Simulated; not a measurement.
Input for Al(F)2(OH)(HOMe) (CH₅AlF₂O₂), SMILES CO.[OH][Al]([F])[F] (of its parts, which are bonded in the computed structure), neutral, multiplicity 1, PBE-D3(BJ)/def2-SVP.

Input:
```yaml
crystal:
  periodic: [false, false, false]
  atoms:
    - {symbol: Al, position_ang: [0.17849303, 0.58088201, -0.18600168]}
    - {symbol: F, position_ang: [1.77679522, 1.03516744, 0.00566045]}
    - {symbol: F, position_ang: [-0.83730883, 1.02537479, 1.07488066]}
    - {symbol: O, position_ang: [-0.47275973, 0.42171152, -1.77602649]}
    - {symbol: H, position_ang: [-0.32146692, 1.01863827, -2.51523184]}
    - {symbol: C, position_ang: [-0.68183202, -1.97554108, 1.06604191]}
    - {symbol: O, position_ang: [0.03679446, -1.34006660, -0.01362638]}
    - {symbol: H, position_ang: [-1.73626785, -1.66787459, 1.06267490]}
    - {symbol: H, position_ang: [-0.20636598, -1.63924399, 1.99327220]}
    - {symbol: H, position_ang: [-0.58419717, -3.06459746, 0.96436983]}
    - {symbol: H, position_ang: [-0.34877470, -1.54318137, -0.89096168]}
basis:
  gaussian:
    orbitals: def2-SVP
hamiltonian:
  xc: pbe
  dispersion: d3bj
relax: {f_tol: 0.002, max_steps: 200}
```

Output:

```
WARN dft: RAYON_NUM_THREADS=1 ignored (pool sized by the plan → 1); use --threads N
Functional definition: PBE
integrals: 0.06 GiB planned
1223 factors; their error is unknown
mean field: 0.31 GiB planned
mean field evaluation 1: about -17211.3957 eV, gradient 8.6e1 eV
mean field evaluation 2: about -17175.2513 eV, gradient 1.6e2 eV
mean field evaluation 4: about -17224.1602 eV, gradient 1.0e1 eV
mean field evaluation 8: about -17224.3340 eV, gradient 1.5e-1 eV
mean field evaluation 16: about -17224.2749 eV, gradient 6.4e-5 eV
mean field -17224.27494659 eV, -632.9804292544 hartree, gradient 6.4e-5 eV, S^2 0.000000; 0 other end points of the search recorded, 0 dependent functions left out
the calculation of the forces begins
reference -17224.27499077 eV, -632.9804308780 hartree; 29, 29 occupied and 84, 84 virtual orbitals, 1223 factors
relax step   1: F+E_penalty+E_count = -17224.46148381 eV  Δ(F+E_penalty+E_count) = +0.000e0 eV  max|allowed force component| = 3.190e-1 eV/Å  Δτ_max = 0.0000 Å  (26 SCF iters, accepted)
these checks for a lower state are left out or cut short: starts, cluster_reference, orbital_swaps, neighbouring_geometries, increment
integrals: 0.06 GiB planned
1223 factors; their error is unknown
mean field: 0.31 GiB planned
mean field -17224.28389248 eV, -632.9807580097 hartree, gradient 1.2e-5 eV, S^2 0.000000; 0 other end points of the search recorded, 0 dependent functions left out
the calculation of the forces begins
reference -17224.28393666 eV, -632.9807596335 hartree; 29, 29 occupied and 84, 84 virtual orbitals, 1223 factors
relax step   2: F+E_penalty+E_count = -17224.47016193 eV  Δ(F+E_penalty+E_count) = -8.678e-3 eV  max|allowed force component| = 1.313e-1 eV/Å  Δτ_max = 0.0104 Å  (29 SCF iters, accepted)
these checks for a lower state are left out or cut short: starts, cluster_reference, orbital_swaps, neighbouring_geometries, increment
integrals: 0.06 GiB planned
1223 factors; their error is unknown
mean field: 0.31 GiB planned
mean field -17224.28692603 eV, -632.9808694905 hartree, gradient 1.2e-5 eV, S^2 0.000000; 0 other end points of the search recorded, 0 dependent functions left out
the calculation of the forces begins
reference -17224.28697018 eV, -632.9808711131 hartree; 29, 29 occupied and 84, 84 virtual orbitals, 1223 factors
relax step   3: F+E_penalty+E_count = -17224.47307946 eV  Δ(F+E_penalty+E_count) = -2.918e-3 eV  max|allowed force component| = 5.704e-2 eV/Å  Δτ_max = 0.0141 Å  (29 SCF iters, accepted)
these checks for a lower state are left out or cut short: starts, cluster_reference, orbital_swaps, neighbouring_geometries, increment
integrals: 0.06 GiB planned
1223 factors; their error is unknown
mean field: 0.31 GiB planned
mean field evaluation 32: about -17224.3439 eV, gradient 9.3e-1 eV
mean field -17224.28754415 eV, -632.9808922061 hartree, gradient 1.2e-5 eV, S^2 0.000000; 0 other end points of the search recorded, 0 dependent functions left out
the calculation of the forces begins
reference -17224.28758828 eV, -632.9808938277 hartree; 29, 29 occupied and 84, 84 virtual orbitals, 1223 factors
relax step   4: F+E_penalty+E_count = -17224.47391787 eV  Δ(F+E_penalty+E_count) = -8.384e-4 eV  max|allowed force component| = 3.265e-2 eV/Å  Δτ_max = 0.0164 Å  (29 SCF iters, accepted)
these checks for a lower state are left out or cut short: starts, cluster_reference, orbital_swaps, neighbouring_geometries, increment
integrals: 0.06 GiB planned
1223 factors; their error is unknown
mean field: 0.31 GiB planned
mean field -17224.28823487 eV, -632.9809175896 hartree, gradient 1.2e-5 eV, S^2 0.000000; 0 other end points of the search recorded, 0 dependent functions left out
the calculation of the forces begins
reference -17224.28827897 eV, -632.9809192102 hartree; 29, 29 occupied and 84, 84 virtual orbitals, 1223 factors
relax step   5: F+E_penalty+E_count = -17224.47479284 eV  Δ(F+E_penalty+E_count) = -8.750e-4 eV  max|allowed force component| = 5.023e-2 eV/Å  Δτ_max = 0.0388 Å  (29 SCF iters, accepted)
these checks for a lower state are left out or cut short: starts, cluster_reference, orbital_swaps, neighbouring_geometries, increment
integrals: 0.06 GiB planned
1223 factors; their error is unknown
mean field: 0.31 GiB planned
mean field -17224.28819242 eV, -632.9809160297 hartree, gradient 1.1e-5 eV, S^2 0.000000; 0 other end points of the search recorded, 0 dependent functions left out
the calculation of the forces begins
reference -17224.28823652 eV, -632.9809176501 hartree; 29, 29 occupied and 84, 84 virtual orbitals, 1223 factors
relax step   6: F+E_penalty+E_count = -17224.47488035 eV  Δ(F+E_penalty+E_count) = -8.750e-5 eV  max|allowed force component| = 3.912e-2 eV/Å  Δτ_max = 0.0174 Å  (30 SCF iters, accepted)
these checks for a lower state are left out or cut short: starts, cluster_reference, orbital_swaps, neighbouring_geometries, increment
integrals: 0.06 GiB planned
1223 factors; their error is unknown
mean field: 0.31 GiB planned
mean field -17224.28839176 eV, -632.9809233554 hartree, gradient 2.5e-5 eV, S^2 0.000000; 0 other end points of the search recorded, 0 dependent functions left out
the calculation of the forces begins
reference -17224.28843587 eV, -632.9809249762 hartree; 29, 29 occupied and 84, 84 virtual orbitals, 1223 factors
relax step   7: F+E_penalty+E_count = -17224.47501334 eV  Δ(F+E_penalty+E_count) = -1.330e-4 eV  max|allowed force component| = 1.647e-2 eV/Å  Δτ_max = 0.0067 Å  (23 SCF iters, accepted)
these checks for a lower state are left out or cut short: starts, cluster_reference, orbital_swaps, neighbouring_geometries, increment
integrals: 0.06 GiB planned
1223 factors; their error is unknown
mean field: 0.31 GiB planned
mean field evaluation 64: about -17224.2884 eV, gradient 9.2e-6 eV
mean field -17224.28842268 eV, -632.9809244916 hartree, gradient 9.2e-6 eV, S^2 0.000000; 0 other end points of the search recorded, 0 dependent functions left out
the calculation of the forces begins
reference -17224.28846679 eV, -632.9809261124 hartree; 29, 29 occupied and 84, 84 virtual orbitals, 1223 factors
relax step   8: F+E_penalty+E_count = -17224.47504023 eV  Δ(F+E_penalty+E_count) = -2.689e-5 eV  max|allowed force component| = 1.720e-2 eV/Å  Δτ_max = 0.0038 Å  (24 SCF iters, accepted)
these checks for a lower state are left out or cut short: starts, cluster_reference, orbital_swaps, neighbouring_geometries, increment
integrals: 0.06 GiB planned
1223 factors; their error is unknown
mean field: 0.31 GiB planned
mean field -17224.28847525 eV, -632.9809264234 hartree, gradient 1.1e-5 eV, S^2 0.000000; 0 other end points of the search recorded, 0 dependent functions left out
the calculation of the forces begins
reference -17224.28851936 eV, -632.9809280445 hartree; 29, 29 occupied and 84, 84 virtual orbitals, 1223 factors
relax step   9: F+E_penalty+E_count = -17224.47507295 eV  Δ(F+E_penalty+E_count) = -3.272e-5 eV  max|allowed force component| = 9.490e-3 eV/Å  Δτ_max = 0.0060 Å  (31 SCF iters, accepted)
these checks for a lower state are left out or cut short: starts, cluster_reference, orbital_swaps, neighbouring_geometries, increment
integrals: 0.06 GiB planned
1223 factors; their error is unknown
mean field: 0.31 GiB planned
mean field -17224.28851466 eV, -632.9809278717 hartree, gradient 1.1e-5 eV, S^2 0.000000; 0 other end points of the search recorded, 0 dependent functions left out
the calculation of the forces begins
reference -17224.28855879 eV, -632.9809294934 hartree; 29, 29 occupied and 84, 84 virtual orbitals, 1223 factors
relax step  10: F+E_penalty+E_count = -17224.47509968 eV  Δ(F+E_penalty+E_count) = -2.674e-5 eV  max|allowed force component| = 6.536e-3 eV/Å  Δτ_max = 0.0110 Å  (30 SCF iters, accepted)
these checks for a lower state are left out or cut short: starts, cluster_reference, orbital_swaps, neighbouring_geometries, increment
integrals: 0.06 GiB planned
1223 factors; their error is unknown
mean field: 0.31 GiB planned
mean field -17224.28852245 eV, -632.9809281578 hartree, gradient 2.3e-5 eV, S^2 0.000000; 0 other end points of the search recorded, 0 dependent functions left out
the calculation of the forces begins
reference -17224.28856658 eV, -632.9809297797 hartree; 29, 29 occupied and 84, 84 virtual orbitals, 1223 factors
relax step  11: F+E_penalty+E_count = -17224.47510723 eV  Δ(F+E_penalty+E_count) = -7.550e-6 eV  max|allowed force component| = 4.594e-3 eV/Å  Δτ_max = 0.0042 Å  (23 SCF iters, accepted)
these checks for a lower state are left out or cut short: starts, cluster_reference, orbital_swaps, neighbouring_geometries, increment
integrals: 0.06 GiB planned
1223 factors; their error is unknown
mean field: 0.31 GiB planned
mean field -17224.28853390 eV, -632.9809285787 hartree, gradient 1.4e-5 eV, S^2 0.000000; 0 other end points of the search recorded, 0 dependent functions left out
the calculation of the forces begins
reference -17224.28857804 eV, -632.9809302009 hartree; 29, 29 occupied and 84, 84 virtual orbitals, 1223 factors
relax step  12: F+E_penalty+E_count = -17224.47511513 eV  Δ(F+E_penalty+E_count) = -7.895e-6 eV  max|allowed force component| = 1.752e-3 eV/Å  Δτ_max = 0.0071 Å  (22 SCF iters, accepted)
these checks for a lower state are left out or cut short: starts, cluster_reference, orbital_swaps, neighbouring_geometries, increment
integrals: 0.06 GiB planned
1223 factors; their error is unknown
mean field: 0.31 GiB planned
mean field evaluation 96: about -17224.2885 eV, gradient 1.3e-5 eV
mean field -17224.28854070 eV, -632.9809288285 hartree, gradient 1.3e-5 eV, S^2 0.000000; 0 other end points of the search recorded, 0 dependent functions left out
the calculation of the forces begins
reference -17224.28858484 eV, -632.9809304509 hartree; 29, 29 occupied and 84, 84 virtual orbitals, 1223 factors
relax step  13: F+E_penalty+E_count = -17224.47511686 eV  Δ(F+E_penalty+E_count) = -1.733e-6 eV  max|allowed force component| = 1.843e-3 eV/Å  Δτ_max = 0.0031 Å  (22 SCF iters, accepted)
integrals: 0.06 GiB planned
1223 factors; their error is unknown
mean field: 0.31 GiB planned
mean field -17224.28854070 eV, -632.9809288285 hartree, gradient 1.3e-5 eV, S^2 0.000000; 1 other end points of the search recorded, 0 dependent functions left out
the calculation of the forces begins
reference -17224.28858484 eV, -632.9809304509 hartree; 29, 29 occupied and 84, 84 virtual orbitals, 1223 factors
Total energy: -17224.47516101 eV, -632.9877869985 hartree
Atom 0 at     0.179603     0.597724    -0.167628 Å, force    -0.000282    -0.000000     0.001753 eV/Å
Atom 1 at     1.774288     1.104773    -0.020157 Å, force    -0.000478    -0.000073    -0.000660 eV/Å
Atom 2 at    -0.844259     1.032994     1.098997 Å, force     0.000378     0.000187    -0.000525 eV/Å
Atom 3 at    -0.504551     0.378372    -1.751139 Å, force     0.000456     0.000160    -0.000641 eV/Å
Atom 4 at    -0.307504     0.929879    -2.521277 Å, force    -0.000076    -0.000056     0.000522 eV/Å
Atom 5 at    -0.681853    -1.977076     1.050500 Å, force     0.000289     0.000124     0.001843 eV/Å
Atom 6 at     0.082748    -1.344103     0.002150 Å, force    -0.001253    -0.000346    -0.000151 eV/Å
Atom 7 at    -1.725010    -1.604975     1.067538 Å, force     0.000721     0.000361    -0.000707 eV/Å
Atom 8 at    -0.192907    -1.712382     2.004378 Å, force    -0.000347    -0.000176    -0.000238 eV/Å
Atom 9 at    -0.655073    -3.075190     0.912446 Å, force     0.000393     0.000493    -0.000872 eV/Å
Atom 10 at    -0.322373    -1.478747    -0.890757 Å, force     0.000199    -0.000674    -0.000323 eV/Å
Dipole moment:    -0.305621    -0.782100    -0.223626 e Å
```

The run converged.

Cost: about 30 core-seconds (a rough figure).
